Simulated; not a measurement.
Results of a calculation; reference values are marked as such.
Effect of the nuclear size on the actinium ion Ac+, [Rn] 7s2. Level of theory: Dirac Kohn-Sham, LDA (Slater exchange, Perdew-Wang correlation), spin-unpolarised, spherical densities, finite nucleus; Fermi nuclear charge, rms radius 5.6697 fm (a radial shooting solver on a logarithmic mesh with Libxc functionals). The rms radius is varied about that value; shifts are against it.

| rms radius (fm) | total energy shift (eV) | density at nucleus (e/bohr^3) | 1s1/2 shift (meV) | 2s1/2 shift (meV) | 5p1/2 shift (meV) | 6s1/2 shift (meV) | 6p1/2 shift (meV) | 7s1/2 shift (meV) | 7p1/2 (empty) shift (meV) |
|---|---|---|---|---|---|---|---|---|---|
| 4.9213 | -65.6 | 5.196e+06 | -25600 | -4180 | 0.375 | -10.3 | 1.41 | -1.10 | 0.564 |
| 5.4089 | -23.4 | 4.946e+06 | -9140 | -1490 | 0.131 | -3.68 | 0.503 | -0.391 | 0.201 |
| 5.6697 | 0 | 4.825e+06 | 0.000 | 0.000 | 0.000 | 0.000 | 0.000 | 0.000 | 0.000 |
| 6.0156 | 31.8 | 4.678e+06 | 12400 | 2030 | -0.173 | 5.00 | -0.684 | 0.532 | -0.273 |
| 6.9284 | 120 | 4.343e+06 | 46900 | 7640 | -0.625 | 18.9 | -2.57 | 2.00 | -1.03 |

Slopes of the eigenvalues against <r^2> in GHz/fm^2, as finite differences over the two radii next to the reference (eigenvalue slopes, not the field-shift constants of lines): 1s1/2 752000, 2s1/2 123000, 5p1/2 -10.6, 6s1/2 303, 6p1/2 -41.4, 7s1/2 32.2, 7p1/2 (empty) -16.5.

Cost: 5 timed runs behind this took 0.2 s of wall time each, on one thread (processor not recorded).
